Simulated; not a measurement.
Ba II, configuration [Xe] 6s1. All-electron calculation, Dirac Kohn-Sham, exchange-only PBE, spin-unpolarised, spherical densities, finite nucleus; Fermi nuclear charge, rms radius 4.8378 fm. Program: a radial shooting solver on a logarithmic mesh with Libxc functionals.

Spin-orbit splittings of the eigenvalues, e(l+1/2) - e(l-1/2), with zeta = 2 splitting/(2l+1) and mean radii in bohr:

shell  occ.  splitting (eV)  zeta (eV)  <r> j=l-1/2  <r> j=l+1/2
2p        6           381.8      254.5      0.09193      0.09792
3p        6           73.78      49.19       0.2816       0.2935
3d       10           15.73      6.292       0.2644       0.2681
4p        6           15.39      10.26       0.6970       0.7243
4d       10           2.614      1.046       0.7951       0.8051
5p        6           2.076      1.384        1.864        1.949
5d        0          0.1419    0.05677        3.191        3.248
6p        0          0.2060     0.1374        5.491        5.695

Run time: the run behind this took 0.15 s on one thread (processor not recorded).
